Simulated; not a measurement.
Values are calculated unless marked as measured or tabulated.
All-electron atom: Au+ in [Kr] 4d10 4f14 5s2 5p5 5d10 6s1 (not the ground configuration).

Code: a radial shooting solver on a logarithmic mesh with Libxc functionals. Model: scalar-relativistic Kohn-Sham, SCAN, spin-polarised, spherical densities, finite nucleus; open shells are filled with parallel spins first (spin-orbit coupling, left out, can overturn this in heavy ions); meta-GGA in the generalised Kohn-Sham scheme; Fermi nuclear charge, rms radius 5.4371 fm.

Energy parts (eV):
part                       energy
total                  -517235.26
kinetic                 578439.01
electron-nucleus      -1285699.41
Hartree                 199906.29
exchange-correlation     -9881.15

Orbitals (lengths in bohr, moments of r in powers of bohr; r(max) is where P^2 peaks):
orbital  occ.  eigenvalue (eV)       <r^4>      <r^2>   r(max)
1s up       1        -80856.23   4.252e-07  0.0003934  0.01042
1s down     1        -80856.07   4.252e-07  0.0003934  0.01042
2s up       1        -14307.33  0.00006223   0.005991  0.06012
2s down     1        -14307.22  0.00006223   0.005991  0.06012
2p up       3        -12369.27  0.00005055   0.005046  0.04981
2p down     3        -12369.12  0.00005055   0.005046  0.04981
3s up       1        -3401.038    0.002245    0.03859   0.1694
3s down     1        -3400.930    0.002245    0.03859   0.1694
3p up       3        -2835.622    0.002473    0.03971   0.1688
3p down     3        -2835.487    0.002473    0.03971   0.1688
3d up       5        -2229.865    0.001909    0.03296   0.1378
3d down     5        -2229.701    0.001909    0.03296   0.1378
4s up       1        -756.2068     0.05028     0.1867   0.3828
4s down     1        -755.9982     0.05030     0.1867   0.3829
4p up       3        -569.9426     0.06720     0.2131   0.4026
4p down     3        -569.7654     0.06717     0.2132   0.4027
4d up       5        -345.3415     0.09342     0.2426   0.4103
4d down     5        -345.1266     0.09316     0.2425   0.4104
5s up       1        -125.0702       1.334     0.9595   0.8462
5s down     1        -123.0557       1.320     0.9528   0.8428
4f up       7         -97.0082      0.1855     0.3006   0.3760
4f down     7         -96.7043      0.1833     0.2995   0.3760
5p up       3         -75.4027       2.454      1.275   0.9512
5p down     2         -73.2886       2.483      1.279   0.9471
5d up       5         -19.4450       12.94      2.649    1.181
5d down     5         -18.1128       13.08      2.674    1.193
6s up       1         -15.3525       78.70      7.200    2.186

The highest occupied level is 6s up at -15.352 eV. Summed over all electrons, <r^2> = 51.08 bohr^2, which gives a Langevin (diamagnetic) susceptibility term of -40.5 x 10^-6 cm^3/mol.

Empty levels of this run are not shown, since the potential may be unsettled where no density lies.

Time and hardware: the calculation behind this took 0.24 s (wall time) on one thread (processor not recorded).
